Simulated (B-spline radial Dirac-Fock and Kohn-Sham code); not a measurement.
## X-ray emission lines of Bh¹⁴⁺

System: bohrium as Bh¹⁴⁺, configuration [Rn] 5f7 (tabulated as the ground configuration, which this calculation does not bear out).

Level of theory: multi-electron Dirac-Fock with separately optimised hole states, Breit and Lamb-shift corrections added in first order; a radial atomic solver. A line energy is the difference of two single-hole energies; the list is a selection of electric-dipole transitions between resolved j subshells. Correlation and solid-state effects are left out.

```tsv
line	energy (eV)	wavelength (Å)
K-P3	168868.9	0.073420
K-P2	168825.0	0.073439
K-O3	168470.7	0.073594
K-O2	168313.4	0.073663
K-N3	167087.8	0.074203
K-N2	166524.4	0.074454
K-M3	162299.7	0.076392
K-M2	160304.1	0.077343
K-L3	144380.6	0.085873
K-L2	136099.5	0.091098
L1-P3	33815.7	0.36665
L1-P2	33771.8	0.36712
L1-O3	33417.5	0.37102
L1-O2	33260.1	0.37277
L2-P1	32682.9	0.37936
L2-O4	32524.8	0.38120
L2-O1	32111.7	0.38610
L1-N3	32034.6	0.38703
L1-N2	31471.2	0.39396
L2-N4	31344.2	0.39556
```
